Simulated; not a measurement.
System: 2,3,3,3-tetrafluoropropene, C3H2F4 (charge 0, singlet). 
Coordinates optimised at B3LYP-D3(BJ)/def2-TZVP:
```xyz
9

C      1.8358     0.7748    -0.3567
C      0.8867    -0.1272    -0.2203
F      1.1013    -1.4392    -0.3963
C     -0.5516     0.1397     0.1428
F     -0.7729     1.4505     0.3203
F     -0.8889    -0.4962     1.2785
F     -1.3818    -0.2951    -0.8212
H      1.6153     1.8191    -0.2050
H      2.8402     0.4775    -0.6210
```

Total electronic energies in hartree. Cores are frozen in the correlated levels unless marked. No spin-orbit coupling. No relativistic terms. CBS(X,Y): correlation extrapolated as X^-3; Hartree-Fock from the larger set.

```
level                                         program  energy (Eh)
-------------------------------------  --------------  -----------
HF/6-31G                                      unnamed   -512.32919
RI-HF/aug-cc-pVQZ                             unnamed   -512.73845
RI-HF/cc-pVQZ                                 unnamed   -512.73657
SVWN5/def2-TZVPD                              unnamed   -511.54511
BLYP-D3(BJ)/def2-TZVPD                unnamed + dftd3   -515.04047
BLYP/def2-TZVPD                               unnamed   -515.02860
revPBE-D4/def2-TZVPD                  unnamed + dftd4   -514.95178
r2SCAN-D3(BJ)/def2-TZVPD              unnamed + dftd3   -514.87423
PBE0/STO-3G                                   unnamed   -507.19658
PBE0/def2-SVP                                 unnamed   -513.96790
r2SCANh/def2-TZVPD                            unnamed   -514.84363
CAM-B3LYP-D3(BJ)/def2-TZVPD           unnamed + dftd3   -514.95726
LC-wPBE-D3(BJ)/def2-TZVPD             unnamed + dftd3   -514.80890
B2GP-PLYP-D3(BJ)/def2-TZVPD           unnamed + dftd3   -514.70763
MP2/6-31G*                                    unnamed   -513.55435
SCS-MP2/6-31G*                                unnamed   -513.51369
CCSD/STO-3G                                   unnamed   -505.77171
CCSD/6-31G                                    unnamed   -513.09009
CCSD/CBS(cc-pVTZ,cc-pVQZ)                     unnamed    -514.4140
CCSD(T)/aug-cc-pVDZ                           unnamed   -513.83797
CCSD(T)/aug-cc-pVQZ                           unnamed   -514.40857
CCSD(T) with core electrons/cc-pwCVTZ         unnamed   -514.63180
CCSD(T)/CBS(aug-cc-pVTZ,aug-cc-pVQZ)          unnamed    -514.4818
```

Totals of different functionals don't rank their quality; only differences between species are comparable.
